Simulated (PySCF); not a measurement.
Isomers of C4H9FO3Si, mass 152.030 u with the commonest isotopes. Level of theory: PBE0/pcSseg-1 in PySCF (dipole) on a GFN2-xTB geometry, gas phase. One conformer each, none proved a minimum here; rigid rotors.

Question: Order these by rotational constant C, smallest first.
A. `[CH3:1][O:2][CH2:3][CH2:4][C:5](=[O:6])[O:7][SiH2:8][F:9]` with C1–O2–C3–C4 180°, O2–C3–C4–C5 180°, C3–C4–C5–O6 0°, C4–C5–O7–Si8 180°, C5–O7–Si8–F9 180°
B. `[OH:1][CH2:2][C@@H:3]1[O:4][C@H:5]([F:6])[CH2:7][O:8][SiH2:9]1` with H–O1–C2–C3 50°, O1–C2–C3–O4 -62°, C2–C3–O4–C5 -103°, C3–O4–C5–F6 55°, O4–C5–C7–O8 54°, C5–C7–O8–Si9 2°
C. `[CH3:1][O:2][SiH2:3][O:4]/[C:5](=[CH:6]/[F:7])[O:8][CH3:9]` with C1–O2–Si3–O4 56°, O2–Si3–O4–C5 172°, Si3–O4–C5–C6 179°, O4–C5–O8–C9 180°
D. `[F:1][C@H:2]1[CH2:3][O:4][C@H:5]([O:6][SiH3:7])[O:8][CH2:9]1` with O4–C5–O6–Si7 173°, F1–C2–C3–O4 76°, C2–C3–O4–C5 54°, C3–O4–C5–O6 65°, O4–C5–O8–C9 60°
E. `[CH3:1][C@@H:2]([O:3][SiH3:4])[C@@H:5]([F:6])[C:7](=[O:8])[OH:9]` with C1–C2–O3–Si4 -93°, C1–C2–C5–F6 72°, C2–C5–C7–O8 117°, C5–C7–O9–H 179°

Answer: A (412.5 MHz), C (551.3 MHz), E (769.6 MHz), D (791.9 MHz), B (916.3 MHz).

Question: Order these by rotational constant B, smallest first.
A. `[CH3:1][C@@H:2]([O:3][SiH3:4])[C@@H:5]([F:6])[C:7](=[O:8])[OH:9]` with C1–C2–O3–Si4 -93°, C1–C2–C5–F6 72°, C2–C5–C7–O8 117°, C5–C7–O9–H 179°
B. `[CH3:1][O:2][SiH2:3][O:4]/[C:5](=[CH:6]/[F:7])[O:8][CH3:9]` with C1–O2–Si3–O4 56°, O2–Si3–O4–C5 172°, Si3–O4–C5–C6 179°, O4–C5–O8–C9 180°
C. `[F:1][C@H:2]1[CH2:3][O:4][C@H:5]([O:6][SiH3:7])[O:8][CH2:9]1` with O4–C5–O6–Si7 173°, F1–C2–C3–O4 76°, C2–C3–O4–C5 54°, C3–O4–C5–O6 65°, O4–C5–O8–C9 60°
D. `[CH3:1][O:2][CH2:3][CH2:4][C:5](=[O:6])[O:7][SiH2:8][F:9]` with C1–O2–C3–C4 180°, O2–C3–C4–C5 180°, C3–C4–C5–O6 0°, C4–C5–O7–Si8 180°, C5–O7–Si8–F9 180°
E. `[OH:1][CH2:2][C@@H:3]1[O:4][C@H:5]([F:6])[CH2:7][O:8][SiH2:9]1` with H–O1–C2–C3 50°, O1–C2–C3–O4 -62°, C2–C3–O4–C5 -103°, C3–O4–C5–F6 55°, O4–C5–C7–O8 54°, C5–C7–O8–Si9 2°

Answer: D (439.9 MHz), B (651.9 MHz), C (864.9 MHz), A (1062 MHz), E (1137 MHz).

Question: Order these by out-of-plane moment Σ m c² = (Ia + Ib − Ic)/2, smallest first.
A. `[F:1][C@H:2]1[CH2:3][O:4][C@H:5]([O:6][SiH3:7])[O:8][CH2:9]1` with O4–C5–O6–Si7 173°, F1–C2–C3–O4 76°, C2–C3–O4–C5 54°, C3–O4–C5–O6 65°, O4–C5–O8–C9 60°
B. `[CH3:1][O:2][CH2:3][CH2:4][C:5](=[O:6])[O:7][SiH2:8][F:9]` with C1–O2–C3–C4 180°, O2–C3–C4–C5 180°, C3–C4–C5–O6 0°, C4–C5–O7–Si8 180°, C5–O7–Si8–F9 180°
C. `[OH:1][CH2:2][C@@H:3]1[O:4][C@H:5]([F:6])[CH2:7][O:8][SiH2:9]1` with H–O1–C2–C3 50°, O1–C2–C3–O4 -62°, C2–C3–O4–C5 -103°, C3–O4–C5–F6 55°, O4–C5–C7–O8 54°, C5–C7–O8–Si9 2°
D. `[CH3:1][O:2][SiH2:3][O:4]/[C:5](=[CH:6]/[F:7])[O:8][CH3:9]` with C1–O2–Si3–O4 56°, O2–Si3–O4–C5 172°, Si3–O4–C5–C6 179°, O4–C5–O8–C9 180°
E. `[CH3:1][C@@H:2]([O:3][SiH3:4])[C@@H:5]([F:6])[C:7](=[O:8])[OH:9]` with C1–C2–O3–Si4 -93°, C1–C2–C5–F6 72°, C2–C5–C7–O8 117°, C5–C7–O9–H 179°

Answer: B (7.86 u·Å²), D (9.91 u·Å²), A (52.22 u·Å²), E (57.81 u·Å²), C (60.88 u·Å²).

```csv
SMILES,point group,Ia (u·Å²),Ib (u·Å²),Ic (u·Å²),κ,μa (D),μb (D),μc (D)
C[C@@H](O[SiH3])[C@@H](F)C(=O)O,C1,296.60,475.69,656.68,-0.37,1.76,0.39,1.56
CO[SiH2]O/C(=C/F)OC,C1,161.38,775.22,916.77,-0.92,0.18,0.51,1.02
COCCC(=O)O[SiH2]F,Cs,91.99,1148.86,1225.12,-0.99,1.03,0.79,0.00
OC[C@@H]1O[C@H](F)CO[SiH2]1,C1,228.75,444.56,551.56,-0.66,1.54,0.72,0.65
F[C@H]1CO[C@H](O[SiH3])OC1,C1,158.32,584.31,638.19,-0.94,1.36,0.94,2.28
```

Time and hardware: 5 timed runs behind this (PBE0/pcSseg-1 NMR shielding; inputs of 18 atoms) took 46 to 81 s of wall time each (median 67 s), on one thread of Arm Neoverse N1 or Arm Neoverse V1. The hosts were shared with other jobs.
